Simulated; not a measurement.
# Match the barriers

Saddle point of C₂H₉AlS, singlet (C₂H₇AlS ([CH3][Al]([CH3])[SH]) + H₂ → C₂H₇Al ([CH3][AlH][CH3]) + H₂S (still joined by a long Al–S bond); bonds formed: Al1–H6, S2–H5; bonds broken: H5–H6; bonds weakened to dative contacts: Al1–S2), PBE0-D4/def2-TZVP structure:

```xyz
13
angstrom
Al -0.1061 -0.1506 -0.1729
S 1.7719 1.1961 -1.0242
C -1.3194 1.0019 0.8327
C 0.6579 -1.8611 0.3717
H 0.6059 0.5226 -1.7957
H -0.4249 -0.1244 -1.8434
H 1.0834 2.3483 -0.9644
H -0.8646 1.3176 1.7771
H -1.5911 1.9032 0.2766
H -2.2490 0.4797 1.0794
H 1.1848 -1.7677 1.3266
H -0.1195 -2.6209 0.5003
H 1.3706 -2.2447 -0.3638
```

Basis: def2-TZVPP, with def2-QZVPP for the basis limit; cores frozen in the correlated methods. B3LYP uses VWN-RPA correlation. Extrapolation: Hartree–Fock as exp(−7.88 √X), correlation as X^−2.97. Four methods, as single points on the PBE0-D4 structures, gave these electronic barriers from the start structure: 1.025, 1.099, 1.222, 1.582 eV.

Question: The methods were, in alphabetical order, B3LYP-D4, BLYP-D4, HF, MP2. Which gave which? (Judge from chemistry; the calculation decides.)

Answer: Computed: BLYP-D4 1.025; B3LYP-D4 1.099; MP2 1.222; HF 1.582 eV. For comparison, CCSD(T) at an estimated basis limit (MP2 extrapolated from triple and quadruple zeta, plus CCSD(T) − MP2 in triple zeta) gives 1.219 eV.

T1 diagnostic: at most 0.011.

Labels in which every atom is bracketed show which atoms are joined, not bond orders.

For scale, one of the runs: CCSD(T)/def2-TZVPP, 272 basis functions, launched by `dft run in.yaml --threads 4 --pin off --events-out ev --progress --plain --max-ram 9574MiB`. The run took 2.2 min on 4 CPU threads of an Arm Neoverse V2 (shared host), with 6.8 GiB of host memory at its peak.
